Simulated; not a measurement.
The numbers below are computed, except where a source is named.
All-electron atom: the sulfur ion S3+ in [Ne] 3s2 3p1.

Level of theory: scalar-relativistic Kohn-Sham, SCAN, spin-polarised, spherical densities, finite nucleus; open shells are filled with parallel spins first; meta-GGA in the generalised Kohn-Sham scheme; Fermi nuclear charge, rms radius 3.2611 fm (a radial shooting solver on a logarithmic mesh with Libxc functionals).

Energy parts (hartree):
total: -396.74295
kinetic: 398.35417
electron-nucleus: -926.57270
Hartree: 156.04143
exchange-correlation: -24.56585

Orbitals (lengths in bohr, moments of r in powers of bohr; r(90%) holds 90 % of the orbital's charge):
orbital,occ.,eigenvalue (hartree),<r^4>,r(90%)
1s up,1,-90.50471,0.0004140,0.173
1s down,1,-90.49411,0.0004138,0.173
2s up,1,-9.49825,0.1315,0.745
2s down,1,-9.49170,0.1309,0.745
2p up,3,-7.40044,0.1257,0.731
2p down,3,-7.38796,0.1248,0.731
3s up,1,-1.97614,10.88,2.25
3s down,1,-1.89227,11.06,2.26
3p up,1,-1.50974,16.03,2.49

The highest occupied level is 3p up at -41.082 eV. For comparison, the ionisation energy in NIST's Atomic Spectra Database is 47.22 eV (semi-empirical). In exact Kohn-Sham theory the highest level is minus the ionisation energy, but local and semilocal functionals leave it too shallow, through self-interaction and a potential that decays too fast; potentials with the right tail come closer.

Empty levels of this run are not shown, since the potential may be unsettled where no density lies.

The calculation behind this took 0.4 s (wall time) on one thread of Arm Neoverse V2. The host was shared, so the time is rough.
